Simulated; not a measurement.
U III, configuration [Rn] 5f2 6f2 (not the ground configuration). Method: Dirac Kohn-Sham, PBEsol, spin-unpolarised, spherical densities, finite nucleus; open shells are shared between the two j in proportion to 2j + 1; Fermi nuclear charge, rms radius 5.8571 fm; computed with a radial shooting solver on a logarithmic mesh with Libxc functionals.

Spin-orbit splittings of the eigenvalues, e(l+1/2) - e(l-1/2), with zeta = 2 splitting/(2l+1) and mean radii in bohr:

shell,occ.,splitting (eV),zeta (eV),<r> j=l-1/2,<r> j=l+1/2
2p,6,3825,2550,0.04577,0.05600
3p,6,881.1,587.4,0.1383,0.1567
3d,10,178.9,71.56,0.1351,0.1405
4p,6,229.8,153.2,0.3184,0.3549
4d,10,42.29,16.92,0.3517,0.3627
4f,14,11.02,3.148,0.3520,0.3575
5p,6,54.57,36.38,0.6943,0.7730
5d,10,8.134,3.254,0.8652,0.8929
5f,2,0.9668,0.2762,1.325,1.352
6p,6,9.842,6.561,1.596,1.793
6f,2,0.05245,0.01499,5.129,5.173

Time and hardware: the run behind this took 0.27 s (wall time) on one thread of Arm Neoverse N1. The host was shared with other jobs, which can slow a run.
